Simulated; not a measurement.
Consider the formal exchange of groups at the Al–C bond: `C#CC#[C][AlH2]` + `C[SiH](F)F` → `F[SiH](F)[AlH2]` + `C#CC#CC`.

Gas-phase electronic energies from the program, PBE0-D4/def2-TZVP geometries. CBS: MP2 limit from def2 TZ/QZ plus the TZ coupled-cluster correction, frozen cores. Functionals use def2-TZVPP. HSE06 is defined as in plane-wave codes.

Is it downhill or uphill in electronic energy at CCSD(T)/CBS, and by how much? (An estimate is asked.)

The program gave: Uphill: ΔE = +120.7 kJ/mol.

What do these levels give: LDA (SPW92), B97M-V, r2SCANh-D4, HSE06-D4, PBE, r2SCAN, PBE0, HF/def2-SVP, MP2/def2-SVP, SCS-MP2/def2-TZVPP, SCS-MP2/def2-QZVPP, CCSD/CBS(def2)? (An estimate is asked.)

The program gave: LDA (SPW92) 94.1, B97M-V 126.6, r2SCANh-D4 119.3, HSE06-D4 102.3, PBE 96.3, r2SCAN 119.5, PBE0 101.6, HF/def2-SVP 113.5, MP2/def2-SVP 122.0, SCS-MP2/def2-TZVPP 126.9, SCS-MP2/def2-QZVPP 126.2, CCSD/CBS(def2) 119.2 kJ/mol.

What do rigid-rotor, harmonic-oscillator terms from PBE0-D4/def2-TZVP frequencies (298.15 K, 1 bar) make of the CCSD(T)/CBS value? (Best estimate.)

Computed: ΔZPE = +1.5 kJ/mol, ΔH = +123.0 kJ/mol, ΔS = 10 J/(mol·K), ΔG = +120.1 kJ/mol. Modes under 50 cm⁻¹ make the entropy rough.

Largest T1 diagnostic among the species: 0.014.

At CCSD(T), def2-SVP lies −8.2 kJ/mol from the extrapolated value and def2-TZVPP +1.3 kJ/mol. From PBE to PBE0 (25 % exact exchange), in def2-TZVPP and without D4, ΔE moves by +5.3 kJ/mol.

Wall-clock times of runs on species here (7 to 9 atoms): PBE0-D4/def2-TZVPP single point (4 runs), 2.8 to 7.5 s each; r2SCANh-D4/def2-TZVPP single point (4 runs), 4.5 to 11 s each; PBE0-D4/def2-TZVP relaxation (4 runs), 21 s to 4.6 min each; PBE0-D4/def2-TZVP vibrational analysis (4 runs), 1.9 to 3.7 min each. They ran on 2 threads of various AMD EPYC, Arm Neoverse and Intel Xeon processors. The hosts were shared with other jobs. The program was a development build.
